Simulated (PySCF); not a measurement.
CH5BFNO, SMILES B(N)(O)CF. Atoms are numbered in the order given.

```xyz
10

N      1.3731     0.5624     0.0000
B     -0.0290     0.5671     0.0000
O     -0.8189     1.6854     0.0000
C     -0.7786    -0.8320     0.0000
F      0.1242    -1.8856     0.0000
H      1.8577    -0.3260     0.0000
H      1.9756     1.3731     0.0000
H     -0.3279     2.5114     0.0000
H     -1.4333    -0.9264    -0.8855
H     -1.4333    -0.9264     0.8855
```

Geometry: PBE0-D3(BJ)/def2-SVP. The structure was generated by enumeration, and PubChem lists no compound with its InChIKey, so it may never have been made. The values are those of a single conformer.

All values below come from PySCF with r2SCAN/def2-TZVP.

Atomic charges (e):

| atom | meta-Löwdin | Löwdin |
|---|---|---|
| N1 | -0.50 | 0.04 |
| B2 | 0.33 | -0.89 |
| O3 | -0.53 | 0.18 |
| C4 | -0.04 | -0.26 |
| F5 | -0.33 | 0.08 |
| H6 | 0.26 | 0.19 |
| H7 | 0.23 | 0.17 |
| H8 | 0.35 | 0.20 |
| H9 | 0.12 | 0.14 |
| H10 | 0.12 | 0.14 |

Give the Mayer and Wiberg (Löwdin basis) orders of the bonds. (The exact figures need the calculation; the answer reports its results.)


```
bond    Mayer  Wiberg
------  -----  ------
N1–B2    1.32    1.82
B2–O3    1.30    1.95
B2–C4    1.01    1.18
C4–F5    0.91    1.61
N1–H6    0.90    0.88
N1–H7    0.92    0.91
O3–H8    0.88    0.96
C4–H9    0.95    0.85
C4–H10   0.95    0.85
```
